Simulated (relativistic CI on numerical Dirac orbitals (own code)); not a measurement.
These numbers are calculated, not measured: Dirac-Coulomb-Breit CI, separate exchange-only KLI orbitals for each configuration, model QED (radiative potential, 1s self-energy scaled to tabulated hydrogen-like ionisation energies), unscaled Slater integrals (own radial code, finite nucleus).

The strongest absorption lines from the ground level of an ion, among the configurations computed and to levels below about 428 eV (vacuum wavelength in Å, gf): 31.706 (4.2), 32.886 (5.2), 48.225 (2.3), 48.948 (8), 49.233 (3.3), 51.737 (4.4), 58.441 (1.9), 59.591 (2.3).

Task: Which ion is it?
A. Cn42+
B. Mt41+
C. Mt39+
D. Mt37+

Result: C. Mt39+ has 70 electrons and the ground level 5s2.5p6.5d2 3F_2; the strongest line goes to 5s2.5p6.5d.5f 3G°_3. The pattern of lines fixes the number of electrons, and along that sequence the line energies rise steadily with the charge (about as its square where n changes within one kind of shell, about linearly where n is kept but much faster in heavy ions where fine structure, which grows about as Z⁴, sets the gap, and irregularly where shells cross), which fixes Z. Configurations outside the model, such as inner-shell arrays, can give stronger lines. At this charge energies of transitions that change n are usually good to better than 1 %, and those within a shell (Δn = 0) to a few per cent. Terms inside the open d or f shell come out 10 to 20 % too wide with unscaled integrals.

LS names give the leading component of a level, which can be under half, so a name can repeat, a term be missing and a line seem to break the LS rules.

Time and hardware: the run behind this took 2.7 s (wall time) on one thread of Arm Neoverse N1. The host was shared with other jobs.
